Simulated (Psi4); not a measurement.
H4N2Sn (SMILES [NH2][Sn][NH2]), singlet, geometry from GFN2-xTB (such geometries of metal compounds can be far from the true shape) (core potentials on Sn).

Input for Psi4:
```
memory 2 GB

molecule mol {
0 1
  Sn   -0.158066    0.022430    0.356511
  N     0.778212    1.392972   -0.833541
  H     0.945588    2.361093   -0.602965
  H     1.156112    1.227402   -1.754508
  N     0.027573   -1.507316   -0.983877
  H     0.461366   -1.456928   -1.893650
  H    -0.300287   -2.452663   -0.852486
}

set basis def2-svpd
set reference rks

energy('pbe')
print_variables()
```

### Question
Give the nuclear repulsion energy at the level PBE/def2-SVPD run with Psi4.

### Answer
125.4829 Eh

### Question
Give the dipole moment at the level PBE/def2-SVPD.

### Answer
0.55 D

### Question
Predict the total energy from PBE/def2-SVPD.

### Answer
-326.030137 Ha

### Question
Give the number of basis functions at the level PBE/def2-SVPD.

### Answer
104
